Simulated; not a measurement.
The copper ion Cu4+, 25 electrons, occupied as [Ne] 3s1 3p6 3d7 4s1 (not the ground configuration).

All-electron calculation, non-relativistic Kohn-Sham, r2SCAN, spin-polarised, spherical densities, point nucleus; open shells are filled with parallel spins first; meta-GGA in the generalised Kohn-Sham scheme. Program: a radial shooting solver on a logarithmic mesh with Libxc functionals.

Energy parts (hartree):
| part | energy |
|---|---|
| total | -1630.89889 |
| kinetic | 1629.85147 |
| electron-nucleus | -3831.07120 |
| Hartree | 634.70359 |
| exchange-correlation | -64.38275 |

Orbitals (lengths in bohr, moments of r in powers of bohr; <r^-3> diverges for s and p1/2; r(max) is where P^2 peaks):
| orbital | occ. | eigenvalue (hartree) | r(max) | <r^2> | <r^-3> | <r> |
|---|---|---|---|---|---|---|
| 1s up | 1 | -325.6575 | 0.03489 | 0.003753 | - | 0.05291 |
| 1s down | 1 | -325.6282 | 0.03489 | 0.003754 | - | 0.05292 |
| 2s up | 1 | -41.84623 | 0.1996 | 0.06702 | - | 0.2384 |
| 2s down | 1 | -41.71561 | 0.1995 | 0.06678 | - | 0.2380 |
| 2p up | 3 | -37.01316 | 0.1596 | 0.05295 | 673.6 | 0.2079 |
| 2p down | 3 | -36.90616 | 0.1595 | 0.05273 | 675.6 | 0.2075 |
| 3s up | 1 | -7.29849 | 0.6132 | 0.5594 | - | 0.6979 |
| 3s down | 0 | -6.99044 | 0.6162 | 0.5695 | - | 0.7041 |
| 3p up | 3 | -5.74815 | 0.6116 | 0.5980 | 93.22 | 0.7154 |
| 3p down | 3 | -5.44843 | 0.6152 | 0.6115 | 90.77 | 0.7232 |
| 3d up | 5 | -3.12809 | 0.5661 | 0.7120 | 10.66 | 0.7609 |
| 3d down | 2 | -2.84552 | 0.5705 | 0.7476 | 10.39 | 0.7779 |
| 4s up | 1 | -1.92520 | 1.687 | 3.856 | - | 1.853 |
| 4s down | 0 | -1.74997 | 1.718 | 4.103 | - | 1.908 |

The highest occupied level is 4s up at -52.387 eV. The configuration is held as typed, so some empty levels lie below it. The spin density at the nucleus is 126.4 e/bohr^3 (1s 1.6, 2s -1.6, 3s 109.9, 4s 16.5), a Fermi contact field of 6.63e+03 T. The density falls to 0.001 e/bohr^3 at r = 3.01 bohr. Summed over all electrons, <r^2> = 13.56 bohr^2, which gives a Langevin (diamagnetic) susceptibility term of -10.7 x 10^-6 cm^3/mol. The electron density at the nucleus is 1.655e+04 e/bohr^3. Spin moment in Bohr magnetons: 5. Virial ratio -V/T = 2.00064.

The run behind this needed 0.11 s (wall time) on one thread (processor not recorded).
